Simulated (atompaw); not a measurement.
# Building the PAW (atompaw) potential for chromium (LDA (PW92), scalar-relativistic).

Cr, PAW, made with atompaw 4.2.0.5 (LDA (PW92), scalar-relativistic). Core [Ne], reference 3s2 3p6 3d5 4s1 4p0. Waves: 3s (bound): rc 1.45 bohr; 4s (bound): rc 0.45 bohr; 3p (bound): rc 1.30 bohr; 4p (bound, empty): rc 2.05 bohr; 3d (bound): rc 2.05 bohr; 3d channel at 0.15 Ry: rc 2.05 bohr. Local part: bessel scheme, radius 1.35 bohr. Core correction: smooth core density matched at 1.15 bohr. Augmentation charge: besselshape compensation charge, radius 1.85 bohr; PAW radius 2.05 bohr; waves and projectors: custom polynom vanderbiltortho.

All-electron outer shells of the reference configuration (LDA (PW92), scalar-relativistic, ld1.x):

| shell | level (eV) | outermost node (bohr) | outermost maximum (bohr) |
| --- | --- | --- | --- |
| 2s | -665.46 | 0.09 | 0.24 |
| 2p | -560.29 | – | 0.20 |
| 3s | -73.56 | 0.36 | 0.78 |
| 3p | -45.35 | 0.33 | 0.80 |
| 4s | -4.19 | 1.12 | 2.74 |
| 3d | -3.13 | – | 0.84 |
| 4p | -1.08 | 1.25 | 3.85 |

Calculated quality:

* Cutoffs needed: 160 Ry and 200 Ry (the cutoffs (Ry, on a coarse ladder) from which the occupation-weighted sum of valence levels, in a spherical-Bessel basis at the reference potential, stays within 10 and 1 mRy of its value at 400 Ry)
* Ghost test: ghost state, extra bound levels that the all-electron valence spectrum of the same l lacks: s at -38.1 eV; a true bound ghost makes a file unfit for plane-wave use (spherical-Bessel basis up to 400 Ry, 20 bohr box)
* Lowest eigenvalue of the overlap operator: 0.07 (s channel)
* Overlap eigenvalues printed by atompaw (projector basis): 0.143, 0.241, 0.655, 27.3, 2.4e+03, 3.22e+03
* Share of each valence orbital outside the PAW sphere: 3s 1 %, 4s 87 %, 3p 2 %, 4p 96 %, 3d 21 %

Generation and tests took about 4.8 s on one core of a shared server CPU.
